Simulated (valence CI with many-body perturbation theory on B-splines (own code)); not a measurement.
**Sensitivity of CI+MBPT for Rn⁶⁵⁺**

Calculated by relativistic CI+MBPT: three valence electrons over a frozen Dirac-Fock core [Ar], a basis of 6 s, 6 p, 5 d, 5 f, 1 g functions for each j, with the one-electron correlation potential Σ1 (screened to all orders), the two-electron term Σ2, the three-electron term Σ3, Breit, model QED; selected single and double excitations, second order for the rest, scaled by the run's own slope (own B-spline code, finite nucleus).

No measured spectrum was set against this ion. As an estimate, large intervals hold to a few tenths of a per cent, small ones and those within an open d or f shell to about a per cent. The list stops below the first excitations out of the core. Only levels of the ground parity were solved; by the run's estimate the other parity begins above the list, which can be wrong where configurations are misplaced.

The reference run has the lowest level (3d3/2^3) J=3/2 and an ionisation energy of 7448.93 eV. Its largest variational space holds 2122 state functions.

Levels are named by their leading jj configuration (3d3/2^4 stands for four electrons in 3d with j = 3/2), which in mixed levels can hold well under half, so a name can repeat and another be missing. Letters in brackets count levels of one name in rising energy.

Changed runs:
A. correlating orbitals by l 3 3 3 3 1 → 4 4 0 0 0; cutoff of virtual states (hartree) 14792 → 257000
B. selection threshold (hartree) 2e-08 → 1e-05
C. selection threshold (hartree) 2e-08 → 2e-07
D. start configuration 3d3 → 4d3 (bad on purpose)

Excitation energies of the reference run in cm⁻¹, and shifts in cm⁻¹:

| Level | Reference | A | B | C |
| --- | --- | --- | --- | --- |
| (3d3/2^2 3d5/2) J=5/2 [a] | 1129030 | -1353 | 0 | 0 |
| (3d3/2^2 3d5/2) J=3/2 | 1187980 | -736 | -0.2 | -0.1 |
| (3d3/2^2 3d5/2) J=9/2 | 1218420 | -840 | +0.1 | +0.2 |
| (3d3/2^2 3d5/2) J=7/2 | 1227530 | -729 | -0.1 | 0 |
| (3d3/2^2 3d5/2) J=1/2 | 1241170 | -233 | -0.1 | 0 |
| (3d3/2^2 3d5/2) J=5/2 [b] | 1483290 | +1818 | 0 | 0 |
| Ionisation energy (eV) | 7448.93 | -0.45 | -8e-05 | 0 |

Run D: It gave no result: the start configuration must fill the lowest shells above the core. The program said: "4d is not the lowest shell of its kind above the core".

Cost: 4 of the runs behind this took 12 to 16 s of wall time each, on one thread of Arm Neoverse V1. The hosts were shared, so the times are rough.
